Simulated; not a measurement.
Reactions of CH3F2Ga (`[CH3][Ga]([F])[F]`).

Gas-phase electronic energies from the program, PBE0-D4/def2-TZVP geometries. CCSD(T)/CBS adds triple-zeta CCSD(T) − MP2 to the extrapolated MP2 energy (def2 sets, frozen cores). This one scheme is used for every species. Functionals use def2-TZVPP. For Br, Ga, Ge, Se outer-core shells are correlated without core-valence functions, which leaves a few kJ/mol of doubt a bond. Scalar relativity is left out up to krypton. Each species was taken in one conformer, which may not be the lowest.

| reaction | CCSD/CBS(def2) (kJ/mol) | ωB97M-V (kJ/mol) | r2SCAN-D4 (kJ/mol) | PBE-D4 (kJ/mol) |
| --- | --- | --- | --- | --- |
| `[CH3][Ga]([F])[F]` + CH₃OH → `C[O][Ga]([F])[F]` + CH₄ | -35 | -35 | -41 | -32 |
| `[CH3][Ga]([F])[F]` + H₂S → `[F][Ga]([F])[SH]` + CH₄ | -79 | -81 | -87 | -83 |
| `[CH3][Ga]([F])[F]` + `[OH][GeH2][SH]` → `[CH3][Ga]([F])[SH]` + `[OH][GeH2][F]` | -23 | -21 | -21 | -18 |
| `[CH3][Ga]([F])[F]` + `CC(C)Cl` → `[CH3][Ga]([CH3])[F]` + `CC(F)Cl` | 134 | 127 | 127 | 120 |
| `[CH3][Ga]([F])[F]` + `OBCl` → `COBCl` + `[F][GaH][F]` | 104 | 98 | 100 | 98 |
| `[CH3][Ga]([F])[F]` + `C[BH][ZnH]` → `C[BH][Ga]([CH3])[F]` + `[F][ZnH]` | -19 | -8 | -11 | -13 |
| `[CH3][Ga]([F])[F]` + `O[SiH](O)Br` → `CO[SiH](O)Br` + `[F][GaH][F]` | 103 | 97 | 99 | 98 |
| `[CH3][Ga]([F])[F]` + CH₃SH → `C[S][Ga]([CH3])[F]` + H–F | 2 | 9 | 7 | 0 |
| `[CH3][Ga]([F])[F]` + HCl → `[F][Ga]([F])[Cl]` + CH₄ | -93 | -96 | -101 | -91 |
| `[CH3][Ga]([F])[F]` + `C[Se][AlH2]` → `C[Se][Ga]([F])[F]` + `[CH3][AlH2]` | 37 | 32 | 32 | 33 |

(1) Give the CCSD(T)/CBS values in the same order. (An estimate is asked.)

Largest T1 diagnostic: 0.018, for `[F][ZnH]`.

Answers

(1) The program gave: -36, -79, -22, 133, 105, -18, 104, -1, -92, 37 kJ/mol.

Wall times of runs on species here (2 to 12 atoms): PBE-D4/def2-TZVPP single point (28 runs), 0.2 to 7 s each; PBE0-D4/def2-TZVP vibrational analysis (26 runs), 1.2 s to 5.2 min each. They ran on 2 to 4 threads of various AMD EPYC, Arm Neoverse and Intel Xeon processors (where recorded). Some hosts were shared with other jobs. The program was a development build.
